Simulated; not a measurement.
A set of 12 reactions (ligand exchange), with CCSD(T)/CBS values in kJ/mol:

| reaction | ΔE |
| --- | --- |
| `N#CB(F)F` + HI → `FB(F)I` + `C#N` | -20.5 |
| `C[SiH](O)BO` + HI → `C[SiH](O)I` + `BO` | -135.0 |
| `N[SiH2]C[SiH2]Cl` + `O=CO` → `N[SiH2]OC=O` + `C[SiH2]Cl` | -94.1 |
| `C[SiH2]CC=S` + `OCO` → `C[SiH2]OCO` + `CC=S` | -86.3 |
| `[NH2][Ge]([F])([F])[Cl]` + HBr → `[F][Ge]([F])([Cl])[Br]` + NH₃ | -43.7 |
| `[SiH3][SiH2][O][SnH3]` + `[CH3][AlH][OH]` → `[CH3][AlH][O][SiH2][SiH3]` + `[OH][SnH3]` | -0.2 |
| `CB(F)[SiH2]F` + `O[SiH](F)F` → `F[SiH2]O[SiH](F)F` + `CBF` | -159.9 |
| `CN([SiH3])[SiH2]F` + `NC(=O)S` → `O=C(S)N[SiH3]` + `CN[SiH2]F` | -3.8 |
| `C[CH](N)[GaH2]` + `[SiH3]N[SiH3]` → `[SiH3][N]([SiH3])[GaH2]` + `CCN` | -97.1 |
| `BSC(F)[SiH3]` + `[OH][AlH][CH2]S` → `B[O][AlH][CH2]S` + `FC([SiH3])S` | -43.5 |
| `BC(=C)[SiH2][SiH3]` + `OCO[SiH3]` → `BOCO[SiH3]` + `C=C[SiH2][SiH3]` | -123.3 |
| `[CH3][AlH][BH]N` + `OCS` → `[CH3][AlH][O]CS` + `BN` | -205.1 |

Program: an electronic-structure code. Geometries: PBE0-D4/def2-TZVP. ΔE: electronic, gas phase. CCSD(T)/CBS is the MP2 limit (def2-TZVPP, def2-QZVPP) plus CCSD(T) − MP2 in def2-TZVPP, frozen cores. This one scheme is used for every species. DFT in def2-TZVPP. def2 core potentials past Kr. For Br, Ga, Ge, I, Sn outer-core shells are correlated without core-valence functions, which leaves a few kJ/mol of doubt a bond. Scalar relativity is left out up to krypton. One conformer a species, not always the lowest. Close contacts that the SMILES don't draw, and that count in the energies: Ga···N 2.54 Å in `C[CH](N)[GaH2]`; S···Al 2.56 Å in `[CH3][AlH][O]CS`.

Question: Give the mean, mean absolute and largest difference (level minus CCSD(T)/CBS, kJ/mol) for: ωB97X-V, ωB97M-V, B2PLYP, PBE, r2SCAN, PBE0, MP2/def2-TZVPP, CCSD(T)/def2-TZVPP, HF/def2-QZVPP, MP2/def2-QZVPP, SCS-MP2/def2-QZVPP, HF/CBS(def2), MP2/CBS(def2), CCSD/CBS(def2). (Estimate.)

Answer: The calculation gave: 
| level | mean | mean absolute | largest |
| --- | --- | --- | --- |
| ωB97X-V | 0.6 | 2.4 | 7.0 |
| ωB97M-V | -0.3 | 2.1 | -4.0 |
| B2PLYP | -1.7 | 3.1 | -6.2 |
| PBE | 7.4 | 9.0 | 28.3 |
| r2SCAN | 0.3 | 3.6 | -10.6 |
| PBE0 | 4.5 | 5.6 | 17.3 |
| MP2/def2-TZVPP | -2.4 | 3.3 | -11.7 |
| CCSD(T)/def2-TZVPP | 0.6 | 2.2 | 9.1 |
| HF/def2-QZVPP | -9.4 | 12.0 | -28.0 |
| MP2/def2-QZVPP | -3.0 | 4.1 | -13.1 |
| SCS-MP2/def2-QZVPP | -3.6 | 3.7 | -10.4 |
| HF/CBS(def2) | -9.5 | 12.1 | -28.5 |
| MP2/CBS(def2) | -3.0 | 4.5 | -16.7 |
| CCSD/CBS(def2) | -0.9 | 1.9 | -4.4 |

The largest T1 diagnostic in the set is 0.016, for `O=CO` (customary mark 0.02).

CCSD(T)/CBS is a level of theory with its own doubt, and the functionals carry their triple-zeta basis error, so these figures describe this set and don't rank the functionals.

Wall times of runs on species here (2 to 14 atoms): PBE0-D4/def2-TZVPP single point (47 runs), 0.3 to 7.5 s each on 2 to 4 threads; wB97X-V/def2-TZVPP single point (47 runs), 0.85 to 46 s each on 2 to 4 threads; wB97M-V/def2-TZVPP single point (47 runs), 0.95 to 33 s each on 2 to 4 threads; MP2/def2-QZVPP single point (35 runs), 5.5 to 57 s each on 2 to 4 threads, plus one NVIDIA H100 GPU for one of the runs; PBE0-D4/def2-TZVP relaxation (47 runs), 1.3 s to 3.6 min each on 2 to 4 threads, plus one NVIDIA H100 GPU for one of the runs; PBE0-D4/def2-TZVP vibrational analysis (35 runs), 3.5 s to 4.4 min each on 2 to 4 threads, plus one NVIDIA H100 GPU for one of the runs. They ran on various AMD EPYC, Arm Neoverse and Intel Xeon processors (where recorded). Some hosts and some GPUs were shared, and the program was a development build.
